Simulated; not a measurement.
Results of a calculation; reference values are marked as such.
All-electron atom: P2+ in [Ne] 3s2 3p1. Code: a radial shooting solver on a logarithmic mesh with Libxc functionals. Model: scalar-relativistic Kohn-Sham, XLYP, spin-polarised, spherical densities, finite nucleus; open shells are filled with parallel spins first; Fermi nuclear charge, rms radius 3.1889 fm.

Radial electron density D(r) = 4 pi r^2 rho(r):

```
   r/bohr * D(r) (the largest magnitude, 17.1, reaches the edge; | marks zero)
 0.004781 | *
  0.00539 | *
 0.006127 |  *
 0.006908 |   *
 0.007788 |   *
 0.008781 |    *
 0.009901 |      *
  0.01116 |       *
  0.01259 |         *
  0.01419 |           *
    0.016 |             *
  0.01819 |                *
   0.0205 |                   *
  0.02312 |                       *
  0.02607 |                           *
  0.02939 |                               *
  0.03314 |                                    *
  0.03736 |                                        *
  0.04212 |                                            *
   0.0475 |                                                *
  0.05398 |                                                   *
  0.06086 |                                                     *
  0.06862 |                                                      *
  0.07737 |                                                     *
  0.08724 |                                                    *
  0.09836 |                                                 *
   0.1109 |                                             *
    0.125 |                                         *
    0.141 |                                     *
   0.1602 |                                   *
   0.1807 |                                  *
   0.2037 |                                   *
   0.2297 |                                      *
    0.259 |                                          *
    0.292 |                                              *
   0.3292 |                                                 *
   0.3712 |                                                  *
   0.4185 |                                                 *
   0.4756 |                                            *
   0.5363 |                                      *
   0.6046 |                              *
   0.6817 |                      *
   0.7686 |               *
   0.8667 |          *
   0.9771 |       *
    1.102 |      *
    1.242 |      *
    1.412 |      *
    1.592 |      *
    1.795 |     *
    2.024 |    *
    2.282 |   *
    2.572 | *
      2.9 |*
     3.27 |*
    3.687 *
    4.191 *
    4.725 *
    5.327 *
    6.007 *
    6.773 *
```

D(r) has 3 maxima, at r = 0.0697, 0.368, 1.41 bohr, and minima at 0.178, 1.26 bohr, inside which lie 2.19, 10.53 electrons.

Run time: the calculation behind this took 0.17 s on one thread (processor not recorded).
